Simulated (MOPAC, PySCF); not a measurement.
C₁₀H₉ClSi, SMILES `[SiH3]c1cccc2cc(Cl)ccc12`, neutral singlet in the gas phase. 

Cartesian coordinates (Å):
```xyz
21

Si    -2.8065    -0.9822    -0.1394
C     -1.3604     0.1960     0.0992
C     -1.6177     1.5136     0.4356
C     -0.5736     2.4463     0.6282
C      0.7352     2.0577     0.4832
C      1.0562     0.7193     0.1392
C      2.4026     0.3053    -0.0135
C      2.6897    -0.9964    -0.3471
Cl     4.3342    -1.5048    -0.5343
C      1.6592    -1.9421    -0.5434
C      0.3492    -1.5544    -0.3986
C     -0.0015    -0.2229    -0.0552
H     -4.0671    -0.2177     0.0970
H     -2.8296    -1.5502    -1.5232
H     -2.7426    -2.1308     0.8170
H     -2.6505     1.8518     0.5579
H     -0.8144     3.4784     0.8932
H      1.5482     2.7733     0.6305
H      3.2105     1.0242     0.1348
H      1.9181    -2.9685    -0.8077
H     -0.4391    -2.2960    -0.5533
```
Charge 0, spin multiplicity 1.

All levels are single points at this geometry (PBE0-D4/def2-SVP); Pople sets use spherical d functions. Orbital energies aren't observables, and empty levels follow the basis.

B3LYP/3-21G in PySCF gives gap (eV) = 4.78.

Q: Estimate the gap (eV) from each of these levels: PBE0-D4/def2-TZVP in PySCF; BP86/6-31G* in PySCF; SVWN5/6-31G* in PySCF; PM6 in MOPAC; PM7 in MOPAC.

A: 
```
level                       gap (eV)
--------------------------  --------
PBE0-D4/def2-TZVP in PySCF      4.92
BP86/6-31G* in PySCF            3.33
SVWN5/6-31G* in PySCF           3.30
PM6 in MOPAC                    8.11
PM7 in MOPAC                    8.20
```
